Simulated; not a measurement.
The mean radii <r> (bohr) of the occupied orbitals of an atom or ion are listed with their occupations. Method: Dirac Kohn-Sham, PW91, spin-unpolarised, spherical densities, point nucleus; computed with a radial shooting solver on a logarithmic mesh with Libxc functionals.

| orbital | occ. | <r> |
|---|---|---|
| 1s1/2 | 2 | 0.01119 |
| 2s1/2 | 2 | 0.04608 |
| 2p1/2 | 2 | 0.03659 |
| 2p3/2 | 4 | 0.04863 |
| 3s1/2 | 2 | 0.1211 |
| 3p1/2 | 2 | 0.1129 |
| 3p3/2 | 4 | 0.1344 |
| 3d3/2 | 4 | 0.1151 |
| 3d5/2 | 6 | 0.1211 |
| 4s1/2 | 2 | 0.2607 |
| 4p1/2 | 2 | 0.2574 |
| 4p3/2 | 4 | 0.2977 |
| 4d3/2 | 4 | 0.2904 |
| 4d5/2 | 6 | 0.3016 |
| 4f5/2 | 6 | 0.2826 |
| 4f7/2 | 8 | 0.2880 |
| 5s1/2 | 2 | 0.5249 |
| 5p1/2 | 2 | 0.5388 |
| 5p3/2 | 4 | 0.6224 |
| 5d3/2 | 4 | 0.6732 |
| 5d5/2 | 6 | 0.7009 |
| 6s1/2 | 2 | 1.138 |
| 6p1/2 | 2 | 1.251 |
| 6p3/2 | 4 | 1.505 |
| 5f5/2 | 6 | 0.9225 |
| 5f7/2 | 8 | 0.9503 |
| 7s1/2 | 1 | 2.703 |

Name the element and its charge. Open shells, if any, fill j = l - 1/2 first.

Answer. Z = 104, rutherfordium, charge +3: Rf3+ in [Rn] 5f14 7s1. The 1s radius gives Z: for a bare nucleus <r> = (2 gamma + 1)/(2Z) with gamma = sqrt(1 - (Z/c)^2), 0.01107 bohr for Z = 104, and screening makes it slightly larger (0.01119 here). The occupations add up to 101, and the charge is Z minus that.

Cost: the run behind this took 0.24 s (wall time) on one thread (processor not recorded).
